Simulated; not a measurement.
The numbers below are computed, except where a source is named.
The einsteinium ion Es48+, configuration [Kr] 4d10 4f5. Code: a radial shooting solver on a logarithmic mesh with Libxc functionals. Model: Dirac Kohn-Sham, PBE, spin-unpolarised, spherical densities, point nucleus; open shells are shared between the two j in proportion to 2j + 1.

Spin-orbit splittings of the eigenvalues, e(l+1/2) - e(l-1/2), with zeta = 2 splitting/(2l+1) and mean radii in bohr:

shell  occ.  splitting (eV)  zeta (eV)  <r> j=l-1/2  <r> j=l+1/2
2p        6            5560       3707      0.04022      0.05147
3p        6            1321      880.7       0.1223       0.1419
3d       10           256.0      102.4       0.1218       0.1274
4p        6           400.8      267.2       0.2681       0.3003
4d       10           75.96      30.39       0.2894       0.2980
4f        5           23.17      6.619       0.2715       0.2754
5p        0           157.5      105.0       0.4898       0.5328

Timing: the run behind this took 0.14 s of wall time on one thread (processor not recorded).
